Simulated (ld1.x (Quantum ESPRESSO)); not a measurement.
**Pseudopotential generation for O: RRKJ, PBEsol, non-relativistic.**

ld1.x (Quantum ESPRESSO) 7.5 input, shortened:

```
&input
   title='O', zed=8., rel=0, dft='PBESOL', iswitch=3,
   config='[He] 2s2 2p3 3d-2'
 /
 &inputp
   pseudotype=2, tm=.false., lloc=-1, rcloc=1.65,
   nlcc=.true., new_core_ps=.true., rcore=0.80
 /
3
2S  1  0   2.00   0.00  0.95  0.95  0.0
2P  2  1   3.00   0.00  1.65  1.65  0.0
3D  3  2  -2.00   0.10  1.50  1.50  0.0
 &test
   configts(1)='2s2 2p3'
 /
```

(1) Estimate the cutoffs (Ry, on a coarse ladder) from which the occupation-weighted sum of valence levels, in a spherical-Bessel basis at the reference potential, stays within 10 and 1 mRy of its value at 400 Ry.

(2) What does a ghost test show?

(3) Which valence shell sets the plane-wave cutoff?

(4) Tests: 2s2 2p4; 2s2 2p2; 2s2 2p1; 2s2 2p4.3; 2s2 2p0; 2s0 2p6; 2s2 2p3.5. Which has the largest error in its energy relative to the reference configuration, and how large is it?

Results:

(1) 90 Ry and 120 Ry.

(2) No extra level below or beside the all-electron valence levels (s, p, d, f tested).

(3) 2s: its level needs 110 Ry to come within 1 mRy, against 50 Ry for 2p.

(4) 2s2 2p0, with +3907 meV (all-electron minus pseudo) on +163.84 eV.

Run time: the calculation behind this took 0.79 s of wall time on one thread (processor not recorded).
